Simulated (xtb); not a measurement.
zinc atom (Zn), singlet (GFN-xTB shapes and energies of metal compounds can be far from the true ones).

The xtb input:
```
$ xtb mol.xyz --gfn 2 --opt --json

# file mol.xyz
1

Zn     0.00000000     0.00000000     0.00000000
```

Q: Predict the total energy at the end of the optimisation from GFN2-xTB.

A: -0.527521 Ha
